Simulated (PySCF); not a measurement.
**Static response to an electric field**

Species: C6H11F3Ge.
Structure used (PBE0-D3(BJ)/def2-SVP), in Å, numbered top down from 1:
```xyz
21
C6H11F3Ge angstrom
F      2.616   -0.677   -1.248
C      1.880    0.360   -0.832
F      1.024    0.656   -1.824
F      2.706    1.407   -0.712
C      1.181    0.061    0.480
C      0.436   -1.283    0.453
C     -0.762   -1.407   -0.491
C     -1.952   -0.515   -0.132
Ge    -1.422    1.365    0.045
C      0.329    1.249    0.942
H      2.023   -0.053    1.186
H      0.103   -1.485    1.486
H      1.165   -2.071    0.210
H     -1.084   -2.463   -0.481
H     -0.441   -1.207   -1.525
H     -2.758   -0.619   -0.875
H     -2.378   -0.824    0.838
H     -1.339    2.079   -1.316
H     -2.404    2.140    0.949
H      0.112    1.119    2.014
H      0.892    2.190    0.851
```

Level: B3LYP/def2-SVPD (PySCF), static field, nuclei fixed, core orbitals frozen in the response. The polarisability tensor in these axes (au):

```
x   106.47  -3.33   0.09
y    -3.33 104.34   1.74
z     0.09   1.74  90.53
```

Problem. Diagonalise the tensor; give its mean and Δα, where Δα² is half the sum of the squared differences of the eigenvalues.

Solution. Principal values 90.30, 102.09 and 108.95 au; mean 100.45 au = 14.88 Å³ = 16.56 × 10⁻⁴⁰ C²·m²/J; Δα = 16.34 au (16 % of the mean).

Problem. What is the dipole moment, and where does it point?

Solution. (-1.03, -1.10, 1.92) D, 2.44 D in size, pointing from the negative to the positive side. Measured along this direction, the outermost atoms are F4 at the negative end and H17 at the positive end.

Problem. Rayleigh depolarisation ratio (linearly polarised light, static tensor)?

Solution. ρ = 3Δα²/(45ᾱ² + 4Δα²) = 800.8/(454018 + 1067.8) = 0.00176.

Problem. What are the principal values of the traceless quadrupole moment, Θ = ½Σq(3rr − r²1), about the centre of nuclear charge?

Solution. -7.17, 2.26, 4.91 D·Å. The values depend on the origin, since the dipole doesn't vanish. The electronic extent ⟨r²⟩ about the same centre is 1901 bohr², a root-mean-square distance of 2.24 Å for the 106 electrons.

Problem. Find the Langevin capture rate constant for H3O+ (19.018 u) meeting this molecule (214.002 u), k = 2.342 × 10⁻⁹ cm³/s × √(α in Å³ / reduced mass in u).

Solution. The reduced mass is 17.47 u, so k = 2.16 × 10⁻⁹ cm³/s. The formula leaves out the permanent dipole, which adds to the capture rate.

Problem. Molar refractivity from α?

Solution. Lorentz–Lorenz: R = (4π/3)N_A α = 2.5225 cm³/(mol·Å³) × 14.88 Å³ = 37.5 cm³/mol, in the limit of long wavelengths.

Problem. In a dilute gas of rigid molecules at 250 K, how does the orientational term μ²/3kT compare with the electronic polarisability?

Solution. In Gaussian units μ²/3kT = 57.59 Å³ against 14.88 Å³, a ratio of 3.87; the Debye molar polarisation (4π/3)N_A(α + μ²/3kT) is 182.8 cm³/mol, leaving out the vibrational part.

The structure is a single PBE0-D3(BJ)/def2-SVP conformer in the gas phase; no vibrational or solvent corrections. The calculation is non-relativistic, for germanium too.

These values come from a run that also computed excited states and ΔSCF ions. The run took 10 min of wall time (with the writing of density and orbital grids) on one thread of an Arm Neoverse V2, no GPU, shared host with 48 logical CPUs at a one-minute load of 20, and the process peaked at 1.4 GiB of memory.
